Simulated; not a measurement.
All-electron atom: the mercury ion Hg4+ in [Kr] 4d10 4f14 5s2 5p5 5d8 6p1 (not the ground configuration).

Method: Dirac Kohn-Sham, PBEsol, spin-unpolarised, spherical densities, point nucleus; open shells fill j = l - 1/2 first; computed with a radial shooting solver on a logarithmic mesh with Libxc functionals.

Energy parts (Ry):
part                       energy
total                 -39299.5301
kinetic                45358.8492
electron-nucleus      -98860.9472
Hartree                14934.7616
exchange-correlation    -732.1938

Orbitals (lengths in bohr, moments of r in powers of bohr; r(max) is where P^2 peaks):
| orbital | occ. | eigenvalue (Ry) | r(max) | small-component weight |
|---|---|---|---|---|
| 1s1/2 | 2 | -6106.254 | 0.01022 | 9.26e-02 |
| 2s1/2 | 2 | -1084.961 | 0.05936 | 2.13e-02 |
| 2p1/2 | 2 | -1041.054 | 0.04362 | 2.13e-02 |
| 2p3/2 | 4 | -897.9459 | 0.05111 | 1.89e-02 |
| 3s1/2 | 2 | -260.7545 | 0.1670 | 7.12e-03 |
| 3p1/2 | 2 | -241.0071 | 0.1558 | 7.06e-03 |
| 3p3/2 | 4 | -209.3098 | 0.1710 | 6.35e-03 |
| 3d3/2 | 4 | -176.6603 | 0.1330 | 6.24e-03 |
| 3d5/2 | 6 | -169.8677 | 0.1372 | 6.05e-03 |
| 4s1/2 | 2 | -60.70464 | 0.3762 | 2.43e-03 |
| 4p1/2 | 2 | -52.24599 | 0.3742 | 2.33e-03 |
| 4p3/2 | 4 | -44.58288 | 0.4054 | 2.06e-03 |
| 4d3/2 | 4 | -30.77032 | 0.3976 | 1.86e-03 |
| 4d5/2 | 6 | -29.34125 | 0.4072 | 1.79e-03 |
| 5s1/2 | 2 | -12.89466 | 0.8255 | 6.39e-04 |
| 4f5/2 | 6 | -11.55316 | 0.3639 | 1.42e-03 |
| 4f7/2 | 8 | -11.24378 | 0.3685 | 1.39e-03 |
| 5p1/2 | 2 | -10.06122 | 0.8680 | 5.57e-04 |
| 5p3/2 | 3 | -8.65222 | 0.9441 | 4.77e-04 |
| 5d3/2 | 4 | -4.69140 | 1.100 | 3.15e-04 |
| 5d5/2 | 4 | -4.51611 | 1.130 | 2.99e-04 |
| 6s1/2 | 0 | -3.56336 | 1.893 | 1.40e-04 |
| 6p1/2 | 1 | -2.83481 | 2.119 | 1.11e-04 |
| 6p3/2 | 0 | -2.60186 | 2.297 | 9.85e-05 |
| 5f5/2 | 0 | -1.47525 | 2.291 | 6.45e-05 |
| 5f7/2 | 0 | -1.46868 | 2.314 | 6.34e-05 |

The highest occupied level is 6p1/2 at -38.570 eV. The configuration is held as typed, so some empty levels lie below it. Summed over all electrons, <r^2> = 37.52 bohr^2, which gives a Langevin (diamagnetic) susceptibility term of -29.7 x 10^-6 cm^3/mol.

Time and hardware: the calculation behind this took 0.19 s on one thread (processor not recorded).
